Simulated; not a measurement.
Consider the ligand exchange at a B–C bond: `O=CB(O)O` + `FC(F)(F)[SeH]` → `OB(O)[Se]C(F)(F)F` + `C=O`.

Gas-phase electronic energies from the program, PBE0-D4/def2-TZVP geometries. CBS: MP2 limit from def2 TZ/QZ plus the TZ coupled-cluster correction, frozen cores. This one scheme is used for every species. Functionals use def2-TZVPP. B3LYP here is the variant with VWN-RPA as its local correlation; programs differ in this. For Se outer-core shells are correlated without core-valence functions, which leaves a few kJ/mol of doubt a bond. Scalar relativity is left out up to krypton. One conformer a species, not always the lowest.

Problem. Is it downhill or uphill in electronic energy at CCSD(T)/CBS, and by how much? (Estimate.)

Solution. The calculation gave: Downhill: ΔE = -11.7 kcal/mol.

Problem. What do these levels give: ωB97X-V, B2PLYP, r2SCAN, B3LYP, MP2/def2-TZVPP, SCS-MP2/def2-QZVPP? (An estimate is asked.)

Solution. Computed: ωB97X-V -11.0, B2PLYP -10.9, r2SCAN -11.5, B3LYP -9.5, MP2/def2-TZVPP -13.2, SCS-MP2/def2-QZVPP -12.0 kcal/mol.

Largest T1 diagnostic among the species: 0.015.

The D4 term adds −1.6 kcal/mol with B3LYP and −0.9 kcal/mol with PBE0; it sums over pairs of atoms, weighted by their polarisabilities, and B3LYP, whose exchange is more repulsive, gets the larger term. In def2-TZVPP, CCSD(T) changes the Hartree–Fock value by −1.7 kcal/mol (the triples alone add −0.5 kcal/mol) and MP2 changes it by −3.3 kcal/mol.

Wall-clock times of runs on species here (4 to 10 atoms): PBE0-D4/def2-TZVPP single point (4 runs), 0.35 to 6.5 s each on 2 to 4 threads, plus one NVIDIA H100 GPU for one of the runs; PBE0-D4/def2-TZVP vibrational analysis (3 runs), 4 to 63 s each on 2 to 4 threads. They ran on various AMD EPYC, Arm Neoverse and Intel Xeon processors (where recorded). Some hosts and some GPUs were shared with other jobs. The program was a development build.
